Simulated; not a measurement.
Isolated molecules relaxed with PBE0-D4/def2-TZVP; ΔE leaves out vibrations. CCSD(T)/CBS is the MP2 limit (def2-TZVPP, def2-QZVPP) plus CCSD(T) − MP2 in def2-TZVPP, frozen cores. This one scheme is used for every species. Functionals use def2-TZVPP. Scalar relativity is left out up to krypton. One conformer a species, not always the lowest.

`[NH2][Zn][CH2]F` + H₂O → `[NH2][Zn][OH]` + fluoromethane  (formal hydrolysis of a Zn–C bond)

`[NH2][Zn][CH2]F`:

```xyz
8

N    -1.842   -0.577    0.951
Zn   -0.274   -0.079    0.183
C     1.452    0.491   -0.531
F     1.501    0.287   -1.915
H    -2.681   -0.053    0.750
H    -2.081   -1.557    0.998
H     2.284   -0.066   -0.088
H     1.641    1.554   -0.349
```

H₂O:

Z-matrix (Å, degrees):
```
O
H 1 0.960
H 1 0.960 2 105.1
```

`[NH2][Zn][OH]`:

Cartesian coordinates in Å:
```
N -0.227 -0.417 1.360
Zn 0.241 0.224 -0.267
O 0.884 0.964 -1.742
H -0.178 -1.421 1.473
H -1.120 -0.110 1.719
H 0.400 0.761 -2.544
```

`CF`:

Z-matrix (Å, degrees):
```
C
F 1 1.376
H 1 1.092 2 109.1
H 1 1.092 2 109.1 3 -120.0
H 1 1.092 2 109.1 3 120.0
```

```tsv
level	ΔE (kcal/mol)
revPBE-D4	-14.9
PBE0	-15.9
```

Task: What does CCSD(T)/CBS give? (Estimate.)

Result: The calculation gave: -17.3 kcal/mol. The listed levels differ from it by 2.4, 1.4 kcal/mol.

Task: What do rigid-rotor, harmonic-oscillator terms from PBE0-D4/def2-TZVP frequencies (298.15 K, 1 bar) make of the CCSD(T)/CBS value? (An estimate is asked.)

Result: the program gave: ΔZPE = +1.3 kcal/mol, ΔH = -16.7 kcal/mol, ΔS = -7 J/(mol·K), ΔG = -16.1 kcal/mol.

Largest T1 diagnostic among the species: 0.017.

In def2-TZVPP, CCSD(T) changes the Hartree–Fock value by +3.1 kcal/mol (the triples alone add +0.3 kcal/mol) and MP2 by +2.5 kcal/mol. Leaving LDA and LC-ωPBE aside and taking each functional with its dispersion term where it has one, the values, not all of them listed here, spread over 3.2 kcal/mol, from B2PLYP to revPBE-D4. LDA lies +1.0 kcal/mol from PBE without D4.

Wall-clock times of runs on species here (3 to 8 atoms): CCSD(T)/def2-TZVPP single point (2 runs), 0.3 to 1.5 s each on 2 threads; revPBE-D4/def2-TZVPP single point (4 runs), 0.2 to 2.1 s each on 2 to 4 threads; PBE0-D4/def2-TZVPP single point (4 runs), 0.2 to 3 s each on 2 to 4 threads; LC-wPBE/def2-TZVPP single point (2 runs), 2.1 to 2.9 s each on 2 to 4 threads; PBE0-D4/def2-TZVP relaxation (4 runs), 0.8 s to 2.4 min each on 2 to 4 threads; PBE0-D4/def2-TZVP vibrational analysis (4 runs), 0.8 s to 2 min each on 2 to 4 threads. The processor was Arm Neoverse V2 (where recorded). Some hosts were shared, and the program was a development build.
